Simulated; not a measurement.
Values are calculated unless marked as measured or tabulated.
Effect of the nuclear size on the thorium ion Th3+, [Rn] 5f1. Code: a radial shooting solver on a logarithmic mesh with Libxc functionals. Model: Dirac Kohn-Sham, relativistic LDA (MacDonald-Vosko exchange, VWN5 correlation), spin-unpolarised, spherical densities, finite nucleus; open shells are shared between the two j in proportion to 2j + 1; Fermi nuclear charge, rms radius 5.7848 fm. The rms radius is varied about that value; shifts are against it.

| rms radius (fm) | total energy shift (eV) | density at nucleus (e/bohr^3) | 1s1/2 shift (meV) | 2s1/2 shift (meV) | 5p1/2 shift (meV) | 6s1/2 shift (meV) | 6p1/2 shift (meV) | 5f7/2 shift (meV) | 7s1/2 (empty) shift (meV) |
|---|---|---|---|---|---|---|---|---|---|
| 4.946 | -80.3 | 5.576e+06 | -31100 | -5120 | -1.80 | -15.1 | 0.055 | 1.66 | -3.28 |
| 5.322 | -45.0 | 5.361e+06 | -17400 | -2870 | -1.01 | -8.47 | 0.030 | 0.929 | -1.84 |
| 5.7848 | 0 | 5.126e+06 | 0.000 | 0.000 | 0.000 | 0.000 | 0.000 | 0.000 | 0.000 |
| 6.236 | 45.5 | 4.923e+06 | 17600 | 2910 | 1.03 | 8.56 | -0.029 | -0.941 | 1.86 |
| 6.988 | 125 | 4.63e+06 | 48400 | 7960 | 2.86 | 23.5 | -0.074 | -2.58 | 5.10 |

Slopes of the eigenvalues against <r^2> in GHz/fm^2, as finite differences over the two radii next to the reference (eigenvalue slopes, not the field-shift constants of lines): 1s1/2 803000, 2s1/2 132000, 5p1/2 46.9, 6s1/2 390, 6p1/2 -1.34, 5f7/2 -42.8, 7s1/2 (empty) 84.7.

Cost: 5 timed runs behind this needed 0.27 s of wall time each, on one thread (processor not recorded).
